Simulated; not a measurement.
Problem. The oganesson ion Og38+ is in [Xe] 4f14 5d10 5f(5/2: 2, 7/2: 0). Method: Dirac Kohn-Sham, relativistic LDA (MacDonald-Vosko exchange, VWN5 correlation), spin-unpolarised, spherical densities, finite nucleus; Fermi nuclear charge, rms radius of each element as measured or else 0.836 A^(1/3) + 0.57 fm; computed with a radial shooting solver on a logarithmic mesh with Libxc functionals. Sub-shells are occupied by j as written (lower j first in brackets). One electron is removed from 5d3/2, 5f5/2, 5p3/2, 5d5/2 in turn, with full relaxation. Which removal costs least, and what does each cost?

Solution. 5f5/2 1227.3 eV; 5d5/2 1454.0 eV; 5d3/2 1505.9 eV; 5p3/2 1689.2 eV. The 5f5/2 electron leaves first.

Run times: 5 timed runs behind this needed 0.16 to 0.17 s of wall time each (median 0.16 s), on one thread (processor not recorded).
